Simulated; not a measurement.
Start from `[SiH3]/C=C/Br` and change one atom or group to get `F/C(Br)=C\[SiH3]`.

PBE0-D4/def2-TZVP geometries, multiplicity 1.

Scalar relativity is left out up to krypton. Spin–orbit coupling is left out; it splits and shifts lone-pair levels of the heavy atoms by tenths of an eV.

```csv
property,`[SiH3]/C=C/Br`
LUMO energy (ωB97M-V/def2-TZVPP) / eV,1.26
HOMO–LUMO gap (B3LYP/def2-TZVPP) / eV,6.27
LUMO energy (B3LYP/def2-TZVPP) / eV,-1.03
HOMO–LUMO gap (PBE0/def2-TZVPP) / eV,6.70
HOMO energy (ωB97M-V/def2-TZVPP) / eV,-9.68
HOMO–LUMO gap (ωB97M-V/def2-TZVPP) / eV,10.94
```

(1) What does the change do to each property? (Estimate.)

Answers

(1) The calculation gave: 
| property | `F/C(Br)=C\[SiH3]` | shift |
| --- | --- | --- |
| LUMO energy (ωB97M-V/def2-TZVPP) / eV | 1.21 | -0.05 |
| HOMO–LUMO gap (B3LYP/def2-TZVPP) / eV | 6.36 | 0.09 |
| LUMO energy (B3LYP/def2-TZVPP) / eV | -1.05 | -0.02 |
| HOMO–LUMO gap (PBE0/def2-TZVPP) / eV | 6.80 | 0.10 |
| HOMO energy (ωB97M-V/def2-TZVPP) / eV | -9.80 | -0.12 |
| HOMO–LUMO gap (ωB97M-V/def2-TZVPP) / eV | 11.01 | 0.07 |

B3LYP here is the variant with VWN-RPA as its local correlation; programs differ in this.

Positive LUMOs are unbound, so they and the gaps depend on the basis.

Wall-clock times of runs on species here (9 atoms): PBE0-D4/def2-TZVPP single point (2 runs), 2.3 to 4.4 s each; PBE0-D4/def2-TZVP vibrational analysis, 2.6 min. They ran on 4 threads of Arm Neoverse N1 or Intel Xeon Platinum 8488C (where recorded). Some hosts were shared, so the times are rough. The program was a development build.
